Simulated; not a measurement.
Reactions of C3H8BF, SMILES `CCB(C)F`.

Program: an electronic-structure code. Geometries: PBE0-D4/def2-TZVP. ΔE: electronic, gas phase. CCSD(T)/CBS is the MP2 limit (def2-TZVPP, def2-QZVPP) plus CCSD(T) − MP2 in def2-TZVPP, frozen cores. This one scheme is used for every species, atoms too. Functionals use def2-TZVPP. No spin–orbit coupling; open shells (•) take unrestricted orbitals. Spin–orbit coupling would lower the free atoms: a little for F. def2 core potentials past Kr. For I outer-core shells are correlated without core-valence functions, so the limit isn't a true one: a few kJ/mol of doubt a bond, and 10 to 20 or more in all where bonds break to atoms. One conformer a species, not always the lowest.

```json
{"reaction": "`CCB(C)F` + HI → `CB(F)I` + ethane", "PBE-D4 (kcal/mol)": "-16.0", "MP2/CBS(def2) (kcal/mol)": "-17.9", "CCSD(T)/CBS(def2) (kcal/mol)": "-15.7"}
{"reaction": "`CCB(C)F` + H₂ → `CBCC` + H–F", "PBE-D4 (kcal/mol)": "32.8", "MP2/CBS(def2) (kcal/mol)": "31.8", "CCSD(T)/CBS(def2) (kcal/mol)": "31.8"}
{"reaction": "`CCB(C)F` → `[CH2]B(C)F`• + `[CH3]`•", "PBE-D4 (kcal/mol)": "88.6", "MP2/CBS(def2) (kcal/mol)": "93.3", "CCSD(T)/CBS(def2) (kcal/mol)": "88.9"}
{"reaction": "`CCB(C)F` + `FC1C=C1[SiH3]` → `CC1(F)C=C1[SiH3]` + `CB(C)F`", "PBE-D4 (kcal/mol)": "-6.6", "MP2/CBS(def2) (kcal/mol)": "-6.9", "CCSD(T)/CBS(def2) (kcal/mol)": "-6.5"}
{"reaction": "`CCB(C)F` + H₂S → `CCB(F)S` + CH₄", "PBE-D4 (kcal/mol)": "-18.4", "MP2/CBS(def2) (kcal/mol)": "-18.2", "CCSD(T)/CBS(def2) (kcal/mol)": "-17.1"}
{"reaction": "`CCB(C)F` → `C[B]CC`• + F•", "PBE-D4 (kcal/mol)": "172.9", "MP2/CBS(def2) (kcal/mol)": "181.0", "CCSD(T)/CBS(def2) (kcal/mol)": "173.8"}
{"reaction": "`CCB(C)F` + BH₃ → `BCB(C)F` + CH₄", "PBE-D4 (kcal/mol)": "-21.4", "MP2/CBS(def2) (kcal/mol)": "-19.5", "CCSD(T)/CBS(def2) (kcal/mol)": "-18.9"}
{"reaction": "`CCB(C)F` + `C=N` → `C=NB(C)F` + ethane", "PBE-D4 (kcal/mol)": "-20.5", "MP2/CBS(def2) (kcal/mol)": "-18.8", "CCSD(T)/CBS(def2) (kcal/mol)": "-17.9"}
{"reaction": "`CCB(C)F` → `CB(C)F` + `[CH2]` (triplet)", "PBE-D4 (kcal/mol)": "103.1", "MP2/CBS(def2) (kcal/mol)": "104.7", "CCSD(T)/CBS(def2) (kcal/mol)": "101.9"}
{"reaction": "`CCB(C)F` + `F[SiH3]` → `CB(F)[SiH2]F` + ethane", "PBE-D4 (kcal/mol)": "5.4", "MP2/CBS(def2) (kcal/mol)": "9.6", "CCSD(T)/CBS(def2) (kcal/mol)": "8.4"}
```

Largest T1 diagnostic: 0.013, for `C=NB(C)F`.

Wall times of runs on species here (2 to 13 atoms): PBE-D4/def2-TZVPP single point (23 runs), 0.1 to 5 s each on 2 to 4 threads; CCSD(T)/def2-TZVPP single point (23 runs), 0.1 s to 7.9 min each on 2 to 4 threads, plus one NVIDIA H100 GPU for 2 of the runs; PBE0-D4/def2-TZVP vibrational analysis (19 runs), 0.15 s to 4.9 min each on 2 to 4 threads; PBE0-D4/def2-TZVP relaxation (23 runs), 0.15 s to 2.2 min each on 2 to 4 threads. They ran on various AMD EPYC, Arm Neoverse and Intel Xeon processors (where recorded). Some hosts and some GPUs were shared with other jobs. The program was a development build.
